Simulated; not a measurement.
Correlation energies from several functionals, in hartree. Species: Li [He] 2s1; Ar7+ [Ne] 3s1. Calculated with a radial shooting solver on a logarithmic mesh with Libxc functionals: non-relativistic Kohn-Sham, exchange-only B88, spin-polarised, spherical densities, point nucleus. Every spin shell is full or empty, so the densities are truly spherical. Functionals are evaluated on that one density, not self-consistently.

functional         Li      Ar7+
PW92         -0.15059   -1.0075
Wigner       -0.10412  -0.55741
PBEsol      -0.064183  -0.50130
AM05         -0.13148  -0.91076
OP (B88)    -0.061847  -0.47271
revTPSS     -0.052029  -0.43128
SCAN        -0.045870  -0.42108
r2SCAN      -0.045914  -0.42541

Cost: of two timed runs behind this, the shorter took 0.08 s of wall time and the longer 0.11 s, on one thread (processor not recorded).
